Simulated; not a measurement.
The uranium ion U8+, configuration [Kr] 4d10 4f14 5s2 5p5 5d10 6s2 6p5 (not the ground configuration).

Calculated with a radial shooting solver on a logarithmic mesh with Libxc functionals: scalar-relativistic Kohn-Sham, r2SCAN, spin-polarised, spherical densities, finite nucleus; open shells are filled with parallel spins first (spin-orbit coupling, left out, can overturn this in heavy ions); meta-GGA in the generalised Kohn-Sham scheme; Fermi nuclear charge, rms radius 5.8571 fm.

Energy parts (eV):
total: -760373.46
kinetic: 893150.79
electron-nucleus: -1913724.92
Hartree: 272915.84
exchange-correlation: -12715.16

Orbitals (lengths in bohr, moments of r in powers of bohr):
orbital,occ.,eigenvalue (eV),<r^2>
1s up,1,-116174.9,0.0002620
1s down,1,-116174.4,0.0002620
2s up,1,-21860.04,0.003912
2s down,1,-21859.91,0.003912
2p up,3,-18191.65,0.003497
2p down,3,-18191.34,0.003497
3s up,1,-5626.905,0.02502
3s down,1,-5626.727,0.02502
3p up,3,-4604.653,0.02683
3p down,3,-4604.423,0.02683
3d up,5,-3712.888,0.02238
3d down,5,-3712.628,0.02238
4s up,1,-1533.543,0.1155
4s down,1,-1533.106,0.1155
4p up,3,-1198.129,0.1346
4p down,3,-1197.734,0.1346
4d up,5,-858.0163,0.1470
4d down,5,-857.5711,0.1469
4f up,7,-498.2989,0.1466
4f down,7,-497.7956,0.1463
5s up,1,-433.2207,0.4917
5s down,1,-431.0404,0.4919
5p up,3,-328.0512,0.6158
5p down,2,-325.9886,0.6169
5d up,5,-214.6387,0.8262
5d down,5,-212.8966,0.8282
6s up,1,-148.7282,2.029
6s down,1,-147.3032,2.028
6p up,3,-117.2618,2.649
6p down,2,-115.7651,2.658

The highest occupied level is 6p down at -115.77 eV. The spin density at the nucleus is -5.88 e/bohr^3 (1s -15.96, 2s 7.41, 3s 11.79, 4s 14.67, 5s -9.45, 6s -14.35). Spin moment in Bohr magnetons: 2. Summed over all electrons, <r^2> = 34.68 bohr^2, which gives a Langevin (diamagnetic) susceptibility term of -27.5 x 10^-6 cm^3/mol. The density falls to 0.001 e/bohr^3 at r = 2.98 bohr.

Run time: the run behind this needed 0.38 s (wall time) on one thread (processor not recorded).
